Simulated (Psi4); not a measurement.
Psi4 was given this input:
```
memory 2 GB

molecule {
0 2
C     0.01269615    0.41171885   -0.01137087
C     1.19873388   -0.11100266   -0.02785296
F    -1.19104254   -0.12604551    0.03401395
H     1.37985501   -1.18518672   -0.00369633
H     2.07094770    0.51529918   -0.06708620
}

set {
  basis 6-311g**
  reference uks
}

energy('r2scan')
print_variables()
```

Question: Predict the total energy from Psi4 1.11 with R2SCAN/6-311G**.

Answer: -4819.1481 eV

Question: Predict the nuclear repulsion energy from R2SCAN/6-311G**.

Answer: 60.6637 Eh

Question: Estimate the dipole moment that R2SCAN/6-311G** returns for this input.

Answer: 1.03 D

Question: What <S^2> does R2SCAN/6-311G** give?

Answer: 0.767

These values belong to the state on which the SCF converged, which isn't shown to be the lowest.
